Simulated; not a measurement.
Consider the formal exchange of groups at a C–O bond: `[SiH3]BOC[SiH3]` + `C[SiH2]O` → `O[SiH2]CC[SiH3]` + `OB[SiH3]`.

Isolated molecules relaxed with PBE0-D4/def2-TZVP; ΔE leaves out vibrations. CCSD(T)/CBS adds triple-zeta CCSD(T) − MP2 to the extrapolated MP2 energy (def2 sets, frozen cores). This one scheme is used for every species. Functionals use def2-TZVPP. B3LYP here is the variant with VWN-RPA as its local correlation; programs differ in this. One conformer a species, not always the lowest.

```tsv
level	ΔE (kcal/mol)	difference from CCSD(T)/CBS
PBE0-D4	-11.7	0.1
B2PLYP	-10.4	1.4
r2SCAN	-10.4	1.4
PBE0	-10.8	1.0
B3LYP	-9.0	2.8
HF/def2-TZVPP	-9.7	2.1
SCS-MP2/def2-TZVPP	-11.9	-0.1
CCSD(T)/def2-TZVPP	-11.6	0.2
MP2/def2-QZVPP	-13.2	-1.4
MP2/CBS(def2)	-13.4	-1.6
CCSD(T)/CBS	-11.8	0
```

Largest T1 diagnostic among the species: 0.015.

In def2-TZVPP, CCSD(T) changes the Hartree–Fock value by −1.9 kcal/mol (the triples alone add −0.0 kcal/mol) and MP2 changes it by −3.5 kcal/mol. From PBE to PBE0 (25 % exact exchange), in def2-TZVPP and without D4, ΔE moves by −0.9 kcal/mol.

CCSD(T)/CBS has its own doubt, a few kJ/mol and more with outer-core shells, so smaller differences from it don't rank the levels.

Wall times of runs on species here: PBE0-D4/def2-TZVP vibrational analysis (3 runs), 57 s to 2.1 min each. They ran on 2 threads of AMD EPYC 7R13 or Arm Neoverse V1 (where recorded), plus one NVIDIA H100 GPU for one of the runs. Some shared hosts and GPUs; development build.
